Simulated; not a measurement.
Reaction R1 → P1 + P2, each structure at its B3LYP-D3(BJ)/def2-TZVP stationary point, reached from a drawn start (curvature not checked).
R1, F4Re (SMILES [F][Re]([F])([F])[F]) (charge 0, multiplicity 4):
| atom | x (Å) | y (Å) | z (Å) |
|---|---|---|---|
| Re | 0.0000 | 0.0000 | 0.0000 |
| F | 0.8991 | 0.8591 | 1.4007 |
| F | 0.8548 | -0.8756 | -1.4181 |
| F | -0.8824 | 0.8952 | -1.3886 |
| F | -0.8714 | -0.8786 | 1.4060 |
P1, F3Re (SMILES [F][Re]([F])[F]) (charge 0, multiplicity 5):
```xyz
4

Re    -0.10896     0.19616    -0.00033
F      1.68532    -0.40104    -0.00660
F     -1.02764     1.84786    -0.00320
F     -0.54862    -1.64298     0.01022
```
P2: F atom, charge 0, multiplicity 2.

P less R. No zero-point or thermal terms; open shells are unrestricted; no spin–orbit coupling. The spin states of the d-block species are the ones drawn and need not be the lowest.

Cores are frozen in the correlated methods.

The values were computed with Gaussian orbitals. Each number belongs to the level named beside it. Elements past Kr take the def2 small-core potentials, without spin–orbit coupling.

### Question
One of these levels gives 349.6 kJ/mol for the reaction energy. Which one is it?
(A) HF/def2-QZVPP
(B) CCSD/def2-SVP
(C) B97M-V/def2-TZVPP
(D) SCS-MP2/def2-SVP

### Answer
B, CCSD/def2-SVP. The others give 191.2 (HF/def2-QZVPP), 437.3 (B97M-V/def2-TZVPP), 390.4 (SCS-MP2/def2-SVP)
